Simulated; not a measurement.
PBE against PBE0 for [ZrF3]+, multiplicity 1. Each level is taken at its own relaxed geometries (where no basis is named, def2-TZVP with def2 ECPs; DFT functionals carry a dispersion term only where D3 is named).

The structure compared is the lowest at PBE0 among those that both levels reach and that pass the checks made (modes over 15 cm⁻¹, clear bonding, no singlet with degenerate open orbitals and, where defined, T1 under 0.022 for singlets or 0.03 for open shells and <S²> within 0.1 of the pure value). Its geometry at PBE0:

```xyz
4

Zr     0.0014     0.4019     0.1947
F      1.7265    -0.0607    -0.2284
F     -0.7088    -0.8232     1.3626
F     -1.0191     0.4820    -1.3289
```
Charge +1, spin multiplicity 1.

| quantity | PBE | PBE0 | PBE − PBE0 |
|---|---|---|---|
| mean F–Zr bond (Å) | 1.851 | 1.836 | +0.016 |
| highest mode (cm⁻¹) | 739 | 769 | -30 |
| harmonic zero-point energy (kcal/mol) | 3.88 | 4.01 | -0.13 |

The ab initio and DFT runs are restricted. Only some starts were tried; other isomers or loose complexes may lie lower. Modes are matched by rank, not by symmetry. 

PBE0 is itself an approximate functional, so these are differences between two approximations. Differences are taken before rounding.
Like structures have the same bonds, angles within 12° and torsions within 30°; open shells and d-metal species must also agree within 0.045 Å and 12 % in the top mode, and such a diatomic may not be both longer by over 0.015 Å and stiffer by over 3 % at one level, to screen out the grossest mismatches of electronic state.
Bonds are judged by distance (1.2 times the sum of covalent radii, 1.32 for bridging hydrogen, 1.5 where pieces are held stiffly; atoms across a flat four-ring of two O, N, S or halogen bridges, and doubly bridged s-block atoms, are not joined).
